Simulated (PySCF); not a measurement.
Screening by computed properties: pick the candidate that meets the target.

All species are isolated and taken at one optimised geometry, non-relativistic unless stated. Electronic properties by PySCF.

Dipoles, sizes and rotational constants follow the conformer. The torsions of the flexible species, by atom-mapped SMILES:
- `[CH3:1][CH2:2][P@H:3](=[O:4])[CH:5]([CH3:6])[CH3:7]`: C1–C2–P3–O4 -57°, C2–P3–C5–C6 -169°

The conformers of `CP1(=O)CCCCCC1`, `C=P1(CC)CCOCC1` and `CCCP1CCOCC1` aren't listed.

Task: Wanted: HOMO–LUMO gap between 6.3 eV and 7 eV (PBE0/pcSseg-1) and HOMO energy above -7 eV (PBE0/pcSseg-1), at GFN2-xTB geometries. Which candidate meets both?
A. `CCCP1CCOCC1`
B. `C=P1(CC)CCOCC1`
C. `CP1(=O)CCCCCC1`
D. `C#CC1=CNC=C1Cl`
E. `CC[P@H](=O)C(C)C`

Result: D. Computed values:
```
         species  HOMO–LUMO gap  HOMO energy
  C=P1(CC)CCOCC1        6.22 eV     -5.27 eV
  C#CC1=CNC=C1Cl        6.47 eV     -6.49 eV
     CCCP1CCOCC1        7.61 eV     -6.63 eV
  CP1(=O)CCCCCC1        8.22 eV     -7.34 eV
CC[P@H](=O)C(C)C        8.58 eV     -7.51 eV
```

Run times: 5 timed runs behind this (PBE0/pcSseg-1 NMR shielding; inputs of 12 to 24 atoms) took 16 s to 1.8 min of wall time each (median 51 s), on one thread of various Arm Neoverse processors (where recorded). Some hosts were shared, so the times are rough.
